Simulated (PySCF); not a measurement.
HO4Re, triplet (typed; the unrestricted solution is spin-contaminated), geometry from GFN2-xTB (such geometries of metal compounds can be far from the true shape) (the multiplicity is a formal guess) (core potentials on Re), with bond 3-1 at 1.6 times its length.

Here is a job for PySCF.
```python
from pyscf import gto, scf, dft

mol = gto.Mole()
mol.atom = '''
    Re    0.015965   -0.014552   -0.112133
    O     1.133164    0.839957   -0.984042
    O     0.771879   -0.497117    2.645861
    O    -0.481088   -1.366039   -0.927588
    O    -1.150394    0.869796    1.093606
    H    -1.118092    0.870921    2.061239
'''
mol.basis = 'def2-sv(p)'
mol.ecp = {'Re': 'def2-sv(p)'}
mol.charge = 0
mol.spin = 2
mol.verbose = 4
mol.build()

mf = dft.UKS(mol)
mf.xc = 'm062x'
mf.kernel()
mf.analyze()
```

Q: What HOMO energy does M062X/def2-SV(P) in PySCF give?

A: -9.16 eV

Q: Give the dipole moment at the level M062X/def2-SV(P).

A: 2.38 D

Q: Predict the nuclear repulsion energy from M062X/def2-SV(P).

A: 207.2946 Eh

Q: What is the computed total energy (M062X/def2-SV(P))?

A: -379.1330 Eh

Q: What number of basis functions does M062X/def2-SV(P) give?

A: 83

These values belong to the state on which the SCF converged, which isn't shown to be the lowest.
